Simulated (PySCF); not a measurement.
`C[C@@H](Cl)[C@@H](Cl)Br`, C3H5BrCl2

Geometry:
```
atom   x (Å)   y (Å)   z (Å)
  C1   1.272  -0.305  -0.078
  C2   0.080   0.626   0.023
 Cl3   0.001   1.686  -1.425
  C4  -1.259  -0.085   0.121
 Cl5  -1.510  -1.234  -1.208
 Br6  -1.373  -1.004   1.846
  H7   1.312  -0.947   0.800
  H8   2.190   0.275  -0.128
  H9   1.201  -0.924  -0.969
 H10   0.182   1.294   0.884
 H11  -2.091   0.622   0.109
```

Computed with TDDFT B3LYP/def2-SVPD circular dichroism and optical rotation, one conformer, gas phase in PySCF. Geometry: GFN2-xTB.

The molecule is flexible and this is one conformer; a measurement averages over conformers. The calculation is non-relativistic, which matters for the atoms heavier than Zn.

Stereocentres: C2 R, C4 S.

Task: Give the optical rotatory dispersion at 633, 589.3, 546, 436, 405, 365, 355 nm.

Result: [α] in deg dm⁻¹ (g/mL)⁻¹:
| λ (nm) | origin-invariant length gauge | modified velocity gauge | length gauge (centre of mass) | isotropic polarisability (au) |
| --- | --- | --- | --- | --- |
| 633 | +69.4 | +67.0 | +71.1 | 90.1 |
| 589.3 | +81.5 | +78.7 | +83.4 | 90.4 |
| 546 | +97.0 | +93.7 | +99.3 | 90.9 |
| 436 | +166.9 | +161.2 | +170.6 | 92.7 |
| 405 | +202.0 | +195.2 | +206.3 | 93.6 |
| 365 | +268.9 | +259.9 | +274.4 | 95.1 |
| 355 | +291.4 | +281.9 | +297.4 | 95.5 |

Task: And for the mirror image at 589.3 nm?

Result: -81.5 deg dm⁻¹ (g/mL)⁻¹ (origin-invariant length gauge): the same size and the opposite sign.

Task: What is the molar rotation [Φ] = [α]·M/100 of the geometry above at 589.3 nm?

Result: With M = 191.88 g/mol, +156.4 deg cm² dmol⁻¹ (origin-invariant length gauge).

The first excitation lies at 5.68 eV (218 nm) with R = +3.0 × 10⁻⁴⁰ esu² cm² (velocity form).

The PySCF run behind this (11 atoms in its input) took 65 s (wall time) on one thread of Arm Neoverse V2, with a peak memory of 0.92 GiB. The host was shared with other jobs, which can slow a run.
